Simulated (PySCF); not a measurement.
Geometry:
```tsv
atom	x (Å)	y (Å)	z (Å)
C1	2.820	0.253	0.172
N2	1.715	-0.234	0.492
C3	0.599	-0.165	-0.402
C4	-0.135	-1.511	-0.463
C5	-1.597	-1.134	-0.687
C6	-1.777	0.102	0.194
C7	-0.448	0.800	0.130
C8	-0.205	2.053	0.467
H9	3.033	0.737	-0.790
H10	3.633	0.199	0.882
H11	0.902	0.166	-1.414
H12	-0.012	-2.007	0.500
H13	0.261	-2.160	-1.243
H14	-2.279	-1.942	-0.426
H15	-1.757	-0.872	-1.735
H16	-2.594	0.746	-0.129
H17	-1.971	-0.201	1.226
H18	0.784	2.476	0.405
H19	-0.983	2.704	0.828
```

Geometry: GFN2-xTB; GIAO absolute shieldings from PySCF 2.14, gas phase, non-relativistic, averaged over equivalent atoms.

At LC-wPBE/pcSseg-1 (191 basis functions, about 2.1 core-minutes):
| atoms | σ (ppm) |
| --- | --- |
| C7 | 25.8 |
| C1 | 31.7 |
| C8 | 70.3 |
| C3 | 115.8 |
| C4 | 152.9 |
| C6 | 156.1 |
| C5 | 164.7 |
| N2 | -149.8 |
| H9 | 24.11 |
| H10 | 24.56 |
| H19 | 26.19 |
| H18 | 26.73 |
| H11 | 28.18 |
| H17 | 29.19 |
| H16 | 29.30 |
| H12 | 29.48 |
| H13 | 29.73 |
| H14 | 29.96 |
| H15 | 30.20 |

**Question.** Predict the values at mPW1PW91/pcSseg-1 on the same geometry.

**Answer.** 
```csv
atoms,σ at mPW1PW91/pcSseg-1,change
C7,23.8,-2.0
C1,33.0,+1.3
C8,69.8,-0.5
C3,107.8,-8.0
C4,145.9,-7.0
C6,148.8,-7.3
C5,157.9,-6.8
N2,-152.9,-3.1
H9,24.05,-0.06
H10,24.60,+0.04
H19,26.24,+0.05
H18,26.81,+0.08
H11,28.04,-0.14
H17,29.05,-0.14
H16,29.18,-0.12
H12,29.47,-0.01
H13,29.67,-0.06
H14,29.89,-0.07
H15,30.12,-0.08
```

The largest change is at C3 (allylic sp3 CH bonded to N). Cost: 191 basis functions, roughly 110 core-seconds. The order of the carbon signals is the same at both levels.
